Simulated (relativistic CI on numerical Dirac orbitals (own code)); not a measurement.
Method of calculation: Dirac-Coulomb-Breit CI, KLI orbitals optimised for each configuration, a model potential for QED, unscaled Slater integrals (own radial code, finite nucleus).

The strongest absorption lines from the ground level of an ion, among the configurations computed and to levels below about 1950 eV (vacuum wavelength in nm, gf): 1.2595 (0.18), 2.0426 (2), 2.1388 (3), 4.6031 (3.2), 6.6295 (0.078).

**Question.** Which ion is it?
A. Og50+
B. Og48+
C. Fl46+
D. Og52+

**Answer.** A. Og50+ has 68 electrons and the ground level 5s²5p⁶ ¹S0; the strongest line goes to 5s²5p⁵5d ¹P°1. The pattern of lines fixes the number of electrons, and along that sequence the line energies rise steadily with the charge (about as its square where n changes within one kind of shell, about linearly where n is kept but much faster in heavy ions where fine structure, which grows about as Z⁴, sets the gap, and irregularly where shells cross), which fixes Z. Configurations outside the model, such as inner-shell arrays, can give stronger lines. At this charge energies of transitions that change n are usually good to better than 1 %, and those within a shell (Δn = 0) to a few per cent.

LS names give the leading component of a level, which can be under half, so a name can repeat, a term be missing and a line seem to break the LS rules.

The run behind this took 0.98 s on one thread of Intel Xeon 6975P-C (Granite Rapids). The host was shared, so the time is rough.
